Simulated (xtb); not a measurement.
xtb input (GFN2-xTB):

```bash
xtb mol.xyz --gfn 2 --sp --chrg 0 --uhf 0
```
mol.xyz:
```
2

Rb    -0.00000000    -0.00000000    -1.92032908
I      0.00000000     0.00000000     1.34060710
```

Output:

```
           -------------------------------------------------
          |                Calculation Setup                |
           -------------------------------------------------

           -------------------------------------------------
          |                 G F N 2 - x T B                 |
           -------------------------------------------------

        Reference                      10.1021/acs.jctc.8b01176
      * Hamiltonian:
        H0-scaling (s, p, d)           1.850000    2.230000    2.230000
        zeta-weighting                 0.500000
      * Dispersion:
        s8                             2.700000
        a1                             0.520000
        a2                             5.000000
        s9                             5.000000
      * Repulsion:
        kExp                           1.500000    1.000000
        rExp                           1.000000
      * Coulomb:
        alpha                          2.000000
        third order                    shell-resolved
        anisotropic                    true
        a3                             3.000000
        a5                             4.000000
        cn-shift                       1.200000
        cn-exp                         4.000000
        max-rad                        5.000000

          ...................................................
          :                      SETUP                      :
          :.................................................:
          :  # basis functions                  14          :
          :  # atomic orbitals                  13          :
          :  # shells                            5          :
          :  # electrons                         8          :
          :  max. iterations                   250          :
          :  Hamiltonian                  GFN2-xTB          :
          :  restarted?                      false          :
          :  GBSA solvation                  false          :
          :  PC potential                    false          :
          :  electronic temp.          300.0000000     K    :
          :  accuracy                    1.0000000          :
          :  -> integral cutoff          0.2500000E+02      :
          :  -> integral neglect         0.1000000E-07      :
          :  -> SCF convergence          0.1000000E-05 Eh   :
          :  -> wf. convergence          0.1000000E-03 e    :
          :  Broyden damping             0.4000000          :
          :  net charge                          0          :
          :  unpaired electrons                  0          :
          ...................................................

 iter      E             dE          RMSdq      gap      omega  full diag
   1     -2.8217012 -0.282170E+01  0.665E+01    0.35       0.0  T
   2     -3.9841814 -0.116248E+01  0.436E+01   10.83       1.0  T
   3     -4.0238023 -0.396209E-01  0.206E+01    7.32       1.0  T
   4     -4.0484006 -0.245983E-01  0.124E+01    5.35       1.0  T
   5     -4.0498274 -0.142677E-02  0.123E+01    5.25       1.0  T
   6     -3.9590593  0.907680E-01  0.165E+01    0.95       1.0  T
   7     -3.8975451  0.615142E-01  0.201E+01    0.84       1.0  T
   8     -3.9781019 -0.805567E-01  0.153E+01    1.00       1.0  T
   9     -3.9418029  0.362989E-01  0.177E+01    0.93       1.0  T
  10     -4.0751305 -0.133328E+00  0.762E+00    1.50       1.0  T
  11     -4.1003123 -0.251818E-01  0.403E+00    2.08       1.0  T
  12     -4.0997484  0.563903E-03  0.230E+00    2.68       1.0  T
  13     -4.1003010 -0.552562E-03  0.305E+00    2.49       1.0  T
  14     -4.1023259 -0.202491E-02  0.138E+00    2.33       1.0  T
  15     -4.1024697 -0.143800E-03  0.921E-01    2.33       1.0  T
  16     -4.1026551 -0.185377E-03  0.590E-01    2.29       1.0  T
  17     -4.1027571 -0.101999E-03  0.269E-01    2.26       1.0  T
  18     -4.1027768 -0.197047E-04  0.122E-01    2.25       1.0  T
  19     -4.1027808 -0.400804E-05  0.495E-02    2.24       1.4  T
  20     -4.1027815 -0.709182E-06  0.775E-03    2.24       9.1  T
  21     -4.1027815  0.249654E-08  0.560E-03    2.24      12.6  T
  22     -4.1027815 -0.128296E-07  0.727E-04    2.24      97.3  T
  23     -4.1027815 -0.233740E-09  0.806E-05    2.24     877.3  T

   *** convergence criteria satisfied after 23 iterations ***

         #    Occupation            Energy/Eh            Energy/eV
      -------------------------------------------------------------
         1        2.0000           -0.6487975             -17.6547
         2        2.0000           -0.3645914              -9.9210
         3        2.0000           -0.3490360              -9.4978
         4        2.0000           -0.3490360              -9.4978 (HOMO)
         5                         -0.2668358              -7.2610 (LUMO)
         6                         -0.1166561              -3.1744
         7                         -0.1166561              -3.1744
         8                          0.1224956               3.3333
         9                          0.1288032               3.5049
       ...                                ...                  ...
        13                          0.2535467               6.8994
      -------------------------------------------------------------
                  HL-Gap            0.0822002 Eh            2.2368 eV
             Fermi-level           -0.3079359 Eh           -8.3794 eV

 SCC (total)                   0 d,  0 h,  0 min,  0.004 sec
 SCC setup                      ...        0 min,  0.000 sec (  3.675%)
 Dispersion                     ...        0 min,  0.000 sec (  1.424%)
 classical contributions        ...        0 min,  0.000 sec (  0.770%)
 integral evaluation            ...        0 min,  0.000 sec ( 11.243%)
 iterations                     ...        0 min,  0.002 sec ( 70.416%)
 molecular gradient             ...        0 min,  0.000 sec (  9.757%)
 printout                       ...        0 min,  0.000 sec (  2.308%)

         :::::::::::::::::::::::::::::::::::::::::::::::::::::
         ::                     SUMMARY                     ::
         :::::::::::::::::::::::::::::::::::::::::::::::::::::
         :: total energy              -4.098978908615 Eh    ::
         :: gradient norm              0.000851580755 Eh/a0 ::
         :: HOMO-LUMO gap              2.236780697365 eV    ::
         ::.................................................::
         :: SCC energy                -4.102781501933 Eh    ::
         :: -> isotropic ES            0.052360003159 Eh    ::
         :: -> anisotropic ES          0.005037550057 Eh    ::
         :: -> anisotropic XC         -0.001559215546 Eh    ::
         :: -> dispersion             -0.000623701795 Eh    ::
         :: repulsion energy           0.003802593318 Eh    ::
         :: add. restraining           0.000000000000 Eh    ::
         :: total charge              -0.000000000000 e     ::
         :::::::::::::::::::::::::::::::::::::::::::::::::::::

           -------------------------------------------------
          |                Property Printout                |
           -------------------------------------------------

    * Orbital Energies and Occupations

         #    Occupation            Energy/Eh            Energy/eV
      -------------------------------------------------------------
         1        2.0000           -0.6487975             -17.6547
         2        2.0000           -0.3645914              -9.9210
         3        2.0000           -0.3490360              -9.4978
         4        2.0000           -0.3490360              -9.4978 (HOMO)
         5                         -0.2668358              -7.2610 (LUMO)
         6                         -0.1166561              -3.1744
Note: The following floating-point exceptions are signalling: IEEE_UNDERFLOW_FLAG IEEE_DENORMAL
normal termination of xtb
         7                         -0.1166561              -3.1744
         8                          0.1224956               3.3333
         9                          0.1288032               3.5049
        10                          0.1288032               3.5049
        11                          0.1308733               3.5612
        12                          0.1308733               3.5612
        13                          0.2535467               6.8994
      -------------------------------------------------------------
                  HL-Gap            0.0822002 Eh            2.2368 eV
             Fermi-level           -0.3079359 Eh           -8.3794 eV

     #   Z          covCN         q      C6AA      α(0)
     1  37 Rb       0.730     0.478   392.746    65.357
     2  53 I        0.730    -0.478   408.059    34.875

 Mol. C6AA /au·bohr⁶  :       1510.995179
 Mol. C8AA /au·bohr⁸  :     257680.784397
 Mol. α(0) /au        :        100.231343

Wiberg/Mayer (AO) data.
largest (>0.10) Wiberg bond orders for each atom

 ---------------------------------------------------------------------------
     #   Z sym  total        # sym  WBO       # sym  WBO       # sym  WBO
 ---------------------------------------------------------------------------
     1  37 Rb   0.920 --     2 I    0.920
     2  53 I    0.920 --     1 Rb   0.920
 ---------------------------------------------------------------------------

Topologies differ in total number of bonds
Writing topology from bond orders to xtbtopo.mol

molecular dipole:
                 x           y           z       tot (Debye)
 q only:        0.000       0.000      -2.946
   full:        0.000      -0.000      -4.559      11.589
molecular quadrupole (traceless):
                xx          xy          yy          xz          yz          zz
 q only:       -1.614       0.000      -1.614       0.000       0.000       3.227
  q+dip:       -3.750       0.000      -3.750       0.000       0.000       7.499
   full:       -2.689       0.000      -2.689      -0.000       0.000       5.377

           -------------------------------------------------
          | TOTAL ENERGY               -4.098978908615 Eh   |
          | GRADIENT NORM               0.000851580755 Eh/α |
          | HOMO-LUMO GAP               2.236780697365 eV   |
           -------------------------------------------------

------------------------------------------------------------------------
------------------------------------------------------------------------
 total:
 SCF:
```
